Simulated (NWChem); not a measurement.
System: InH$_{2}$SCl$_{2}$F; SMILES of its parts S.[F][In]([Cl])[Cl]

```xyz
7

In     0.1324    -0.1851     0.2136
F     -0.6657     0.4408     1.9099
Cl    -0.4232    -2.3304    -0.5019
Cl     2.1337     0.8723    -0.3755
S     -1.6859     1.6004    -0.7803
H     -1.8582     1.7150     0.5651
H     -0.7414     2.5696    -0.8187
```
Atoms are numbered in this order, from 1.

Results from NWChem. The geometry was optimised at PBE0/def2-SVP. No frequency run checked for a minimum. def2 effective core potentials on In; no spin-orbit coupling. Level MN15/def2-SVP: energy and gradient on several grids; changes count from the extra-fine grid, which is no exact limit either.

| grid | size of the energy change (μHa) | largest change of a gradient component (μHa/bohr) |
|---|---|---|
| xcoarse | 9000 | 4000 |
| coarse | 500 | 700 |
| medium | 20 | 60 |
| fine | < 10 | < 30 |
| xfine | < 10 | < 30 |
